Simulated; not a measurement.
# Molecular dynamics of V24NO

Input file:

```yaml
crystal:
  lattice:
    - [6.04, 0.0, 0.0]
    - [0.0, 9.06, 0.0]
    - [0.0, 0.0, 19.53]
  atoms:
    - { symbol: V, position: [0.25, 0.1666667, 0.0512033], spin: 1.5 }
    - { symbol: V, position: [0.75, 0.1666667, 0.0512033], spin: 1.5 }
    - { symbol: V, position: [0.25, 0.5, 0.0512033], spin: 1.5 }
    - { symbol: V, position: [0.75, 0.5, 0.0512033], spin: 1.5 }
    - { symbol: V, position: [0.25, 0.8333333, 0.0512033], spin: 1.5 }
    - { symbol: V, position: [0.75, 0.8333333, 0.0512033], spin: 1.5 }
    - { symbol: V, position: [0.0, 0.0, 0.1285202], spin: 1.5 }
    - { symbol: V, position: [0.5, 0.0, 0.1285202], spin: 1.5 }
    - { symbol: V, position: [0.0, 0.3333333, 0.1285202], spin: 1.5 }
    - { symbol: V, position: [0.5, 0.3333333, 0.1285202], spin: 1.5 }
    - { symbol: V, position: [0.0, 0.6666667, 0.1285202], spin: 1.5 }
    - { symbol: V, position: [0.5, 0.6666667, 0.1285202], spin: 1.5 }
    - { symbol: V, position: [0.25, 0.1666667, 0.2058372], spin: 1.5 }
    - { symbol: V, position: [0.75, 0.1666667, 0.2058372], spin: 1.5 }
    - { symbol: V, position: [0.25, 0.5, 0.2058372], spin: 1.5 }
    - { symbol: V, position: [0.75, 0.5, 0.2058372], spin: 1.5 }
    - { symbol: V, position: [0.25, 0.8333333, 0.2058372], spin: 1.5 }
    - { symbol: V, position: [0.75, 0.8333333, 0.2058372], spin: 1.5 }
    - { symbol: V, position: [0.0, 0.0, 0.2831541], spin: 1.5 }
    - { symbol: V, position: [0.5, 0.0, 0.2831541], spin: 1.5 }
    - { symbol: V, position: [0.0, 0.3333333, 0.2831541], spin: 1.5 }
    - { symbol: V, position: [0.5, 0.3333333, 0.2831541], spin: 1.5 }
    - { symbol: V, position: [0.0, 0.6666667, 0.2831541], spin: 1.5 }
    - { symbol: V, position: [0.5, 0.6666667, 0.2831541], spin: 1.5 }
    - { symbol: "N", position: [0.6601595, 0.4386277, 0.4758637] }
    - { symbol: O, position: [0.6601595, 0.4386277, 0.5362836] }
magnetization:
  spin_polarized: true
basis:
  ecutwfc: 420.0
kpoints:
  mp_grid: { grid: [2, 1, 1] }
hamiltonian:
  xc: pbe
  dispersion: d3bj
scf:
  occupations: { method: fermi_dirac, width: 0.1 }
  lower_state_search: "off"
md:
  timestep: 1.5
  n_steps: 80
  ensemble: nve
  initial_velocities: zero
  seed: 733724
  initial_site_velocities:
    - { site: 24, velocity: [0.0, 0.0, -0.008019] }
    - { site: 25, velocity: [0.0, 0.0, -0.008019] }
  constraints: [{ sites: [0, 1, 2, 3, 4, 5] }]
```

Run as:

```bash
$ dft run input.yaml --threads 4 --pin off --max-ram 10240MiB --backend cpu --events-out ev --progress --plain --runs-dir out
```

It starts from an unrelaxed structure (largest force component 1.14 eV/Å).

Output, in part (step lines):

```
md step     0: t =     0.00 fs  T =    38.7 K  F+E_penalty+E_count = -70838.15994558 eV  E_kin = 0.099990 eV  conserved = -70838.05995542 eV  (38 SCF iters)
[... lines left out ...]
```

The steps, from the saved trajectory:

| time (fs) | T (K) | potential energy less start (eV) | conserved less start (meV/atom) |
| --- | --- | --- | --- |
| 0 | 39 | 0.000 | 0.00 |
| 3 | 44 | -0.015 | -0.01 |
| 6 | 54 | -0.040 | -0.01 |
| 9 | 65 | -0.069 | 0.00 |
| 12 | 85 | -0.120 | -0.01 |
| 15 | 108 | -0.179 | -0.02 |
| 18 | 131 | -0.238 | -0.01 |
| 21 | 158 | -0.310 | -0.01 |
| 24 | 189 | -0.389 | -0.02 |
| 27 | 216 | -0.459 | -0.01 |
| 30 | 244 | -0.532 | -0.01 |
| 33 | 274 | -0.608 | -0.03 |
| 36 | 297 | -0.668 | -0.02 |
| 39 | 317 | -0.720 | -0.02 |
| 42 | 336 | -0.770 | -0.03 |
| 45 | 349 | -0.804 | -0.03 |
| 48 | 357 | -0.822 | -0.01 |
| 51 | 364 | -0.843 | -0.02 |
| 54 | 369 | -0.854 | -0.02 |
| 57 | 370 | -0.856 | -0.01 |
| 60 | 375 | -0.870 | -0.01 |
| 63 | 383 | -0.890 | -0.02 |
| 66 | 391 | -0.911 | 0.00 |
| 69 | 406 | -0.950 | -0.01 |
| 72 | 427 | -1.004 | -0.02 |
| 75 | 448 | -1.059 | -0.01 |
| 78 | 474 | -1.125 | -0.01 |
| 81 | 503 | -1.201 | -0.02 |
| 84 | 529 | -1.269 | -0.02 |
| 87 | 552 | -1.328 | -0.01 |
| 90 | 575 | -1.388 | -0.03 |
| 93 | 591 | -1.428 | -0.03 |
| 96 | 599 | -1.449 | -0.02 |
| 99 | 605 | -1.463 | -0.02 |
| 102 | 605 | -1.464 | -0.03 |
| 105 | 597 | -1.443 | -0.02 |
| 108 | 588 | -1.420 | -0.02 |
| 111 | 578 | -1.396 | -0.02 |
| 114 | 564 | -1.359 | -0.01 |
| 117 | 551 | -1.325 | -0.01 |
| 120 | 541 | -1.300 | -0.02 |

All steps were run. The conserved energy stayed within 0.033 meV per atom of its start (net change -0.017 meV per atom), so the integration is sound. A run of 0.12 ps of so small a system gives no equilibrium averages. No Hubbard correction was used and the magnetic state wasn't searched. Limits of this set-up: coarse k mesh, thin slab, slab without dipole correction.

Mean squared displacements from the first frame to the last: V 0.10 Å², N 2.08 Å², O 2.07 Å².

Last frame:

```xyz
26
Lattice="6.0400 0.0000 0.0000 0.0000 9.0600 0.0000 0.0000 0.0000 19.5300" Properties=species:S:1:pos:R:3
V 1.510 1.510 1.000
V 4.530 1.510 1.000
V 1.510 4.530 1.000
V 4.530 4.530 1.000
V 1.510 7.550 1.000
V 4.530 7.550 1.000
V 0.001 0.003 2.235
V 3.020 0.003 2.239
V 0.003 3.019 2.244
V 3.021 3.020 2.246
V 0.002 6.039 2.235
V 3.019 6.040 2.238
V 1.517 1.522 3.672
V 4.528 1.520 3.665
V 1.516 4.526 3.668
V 4.527 4.526 3.658
V 1.512 7.547 3.657
V 4.529 7.547 3.652
V 0.001 0.002 5.037
V 3.021 0.002 5.047
V -0.004 3.029 5.068
V 3.039 3.042 5.123
V -0.003 6.029 5.045
V 3.023 6.032 5.066
N 3.920 3.887 7.854
O 3.960 3.962 9.035
```

The run took 54 min on 4 threads of Intel(R) Xeon(R) Platinum 8375C CPU @ 2.90GHz (Ice Lake) (shared host), peak memory 4 GiB.
